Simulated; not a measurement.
Coulomb parameter of the 4f shell of the terbium ion Tb2+ in the model configuration [Xe] 4f8 6s1, as a second difference U = [E(n + 0.5) + E(n - 0.5) - 2 E(n)] / (0.5)^2 with all orbitals relaxed. "Bare": the charge of the atom changes with n. "Screened": the 6s shell takes up the change at fixed total charge, which measures U(4f,4f) + U(6s,6s) - 2 U(4f,6s). Method: Dirac Kohn-Sham, BLYP, spin-unpolarised, spherical densities, finite nucleus; open shells are shared between the two j in proportion to 2j + 1; Fermi nuclear charge, rms radius 5.06 fm; computed with a radial shooting solver on a logarithmic mesh with Libxc functionals. Estimate both.

Answer. U(bare) = 17.712 eV, U(screened by 6s) = 7.575 eV.

Cost: 5 timed runs behind this needed 0.14 to 0.15 s of wall time each (median 0.14 s), on one thread (processor not recorded).
